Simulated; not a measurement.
Which is lower?

The two ends of one reaction step of CH6BCl2N, closed shell (PBE0-D4/def2-TZVP).

A:

```
11
angstrom
B 0.8111 1.1752 0.2985
N 0.8583 -0.0690 -0.3030
C -0.1454 -0.7081 -1.1218
Cl -0.5872 2.2371 0.1324
Cl 2.1836 1.7245 1.2643
H -1.8214 -0.9069 2.0918
H -1.7466 -0.2218 1.8043
H 1.6928 -0.6139 -0.1518
H -0.4981 -1.6345 -0.6604
H -0.9964 -0.0400 -1.2403
H 0.2493 -0.9426 -2.1140
```

B:

```
atom    x (Å)    y (Å)    z (Å)
  B1  -0.0253   0.9890   0.8463
  N2   0.4056  -0.3967   0.1489
  C3  -0.4249  -0.8089  -0.9963
 Cl4   0.3198   2.3038  -0.3910
 Cl5   1.0466   1.0925   2.3401
  H6   0.3916  -1.1055   0.8793
  H7  -1.1899   0.9108   1.1228
  H8   1.3792  -0.2944  -0.1345
  H9  -0.0695  -1.7518  -1.4113
 H10  -1.4533  -0.9143  -0.6557
 H11  -0.3799  -0.0245  -1.7487
```

Computed with an electronic-structure code (basis: def2-TZVPP); correlated methods freeze the cores. B3LYP uses VWN-RPA correlation.

Problem. Which structure is lower at CCSD(T), and by how much? (To be estimated.)

Solution. The calculation gives: B, by 5.45 kcal/mol (electronic energy, against the other). By their contacts, A is a complex of CH₄BCl₂N ([CH3][NH][B]([Cl])[Cl]) + H₂ and B is CH₆BCl₂N ([CH3][NH2][BH]([Cl])[Cl]).

All methods give the same order:

```
      method  E(B) − E(A) (kcal/mol)
       SPW92                   -9.79
      PBE-D4                   -3.94
     BLYP-D4                   -0.39
   r2SCAN-D4                   -4.28
      B97M-V                   -2.93
     PBE0-D4                   -6.28
    B3LYP-D4                   -2.58
  r2SCAN0-D4                   -6.14
    BHLYP-D4                   -4.89
CAM-B3LYP-D4                   -4.38
     wB97X-V                   -5.90
     wB97M-V                   -5.04
      B2PLYP                   -3.24
    PBE-QIDH                   -7.32
  RPA on PBE                   -4.49
          HF                   -2.63
         MP2                   -5.38
        CCSD                   -5.70
     CCSD(T)                   -5.45
```

T1 diagnostic: at most 0.011.

Labels in which every atom is bracketed show which atoms are joined, not bond orders.

For scale, one of the runs: CCSD(T)/def2-TZVPP, 261 basis functions, launched by `dft run in.yaml --threads 8 --pin off --events-out ev --progress --plain --max-ram 19148MiB`. Time: 92 s of wall clock on 8 CPU threads of an Arm Neoverse V1; the host was shared. Peak host memory: 6.1 GiB.
